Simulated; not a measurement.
Conformers of C7H12, SMILES `CC1=CCCCC1`, each relaxed with PBE0-D4/def2-TZVP. CBS adds the triple-zeta coupled-cluster correction to the MP2 limit.

Not all of them had a frequency check.

Conformer A:

Cartesian coordinates in Å:
```
C -1.283 1.765 1.172
C -0.359 0.853 0.440
C 0.853 0.511 0.874
C 1.702 -0.396 0.041
C 0.902 -1.600 -0.475
C -0.523 -1.233 -0.926
C -0.801 0.272 -0.872
H -1.536 2.639 0.561
H -2.229 1.263 1.403
H -0.844 2.118 2.107
H 1.236 0.895 1.815
H 2.578 -0.740 0.595
H 2.091 0.166 -0.820
H 1.454 -2.071 -1.293
H 0.846 -2.344 0.324
H -1.249 -1.730 -0.277
H -0.714 -1.602 -1.937
H -0.261 0.772 -1.688
H -1.863 0.463 -1.047
```

Conformer B:

Z-matrix (Å, degrees):
```
C
C 1 1.494
H 1 1.096 2 110.9
H 1 1.096 2 111.0 3 118.1
H 1 1.091 2 111.8 3 -120.8
C 2 1.332 1 122.3 3 122.7
C 2 1.502 1 116.0 3 -57.2
C 6 1.497 2 124.4 1 -178.1
H 6 1.088 2 118.7 1 1.5
C 7 1.521 2 113.0 1 -165.8
H 7 1.096 2 109.0 1 -42.8
H 7 1.099 2 108.8 1 71.5
C 8 1.522 6 112.1 2 13.8
H 8 1.095 6 109.5 2 136.5
H 8 1.099 6 109.4 2 -108.5
H 10 1.094 7 110.2 2 -168.2
H 10 1.096 7 109.2 2 74.8
H 13 1.096 8 109.3 6 75.5
H 13 1.094 8 110.3 6 -167.4
```

**Question.** Which is lowest in electronic energy at CCSD(T)/CBS (frozen core, def2 sets), and by how much? (An estimate is asked.)

**Answer.** The calculation gave: B; A lies 21.9 kJ/mol higher.

**Question.** Give the energies relative to B (kJ/mol) with PBE-D4/def2-TZVPP, r2SCAN-D4/def2-TZVPP, B3LYP-D4/def2-TZVPP, B3LYP/def2-TZVPP, HF/def2-TZVPP, CCSD/def2-TZVPP, CCSD(T)/def2-TZVPP. (Estimate.)

**Answer.** The program gave:
```
               level     A
   PBE-D4/def2-TZVPP  20.8
r2SCAN-D4/def2-TZVPP  23.0
 B3LYP-D4/def2-TZVPP  21.9
    B3LYP/def2-TZVPP  22.2
       HF/def2-TZVPP  27.0
     CCSD/def2-TZVPP  23.5
  CCSD(T)/def2-TZVPP  22.6
```

B3LYP here is the variant with VWN-RPA as its local correlation; programs differ in this.

Wall-clock times of runs on species here (19 atoms): PBE-D4/def2-TZVPP single point (2 runs), 7.5 to 9.5 s each; PBE0-D4/def2-TZVPP single point (2 runs), 8 to 9.5 s each; r2SCAN-D4/def2-TZVPP single point (2 runs), 8.5 to 12 s each; B3LYP-D4/def2-TZVPP single point (2 runs), 9 to 14 s each; CCSD(T)/def2-TZVPP single point (2 runs), 17 to 19 s each; PBE0-D4/def2-TZVP relaxation (2 runs), 21 to 25 s each. They ran on one NVIDIA H100 GPU, with 2 threads of AMD EPYC 7R13. The hosts and some GPUs were shared, and the program was a development build.
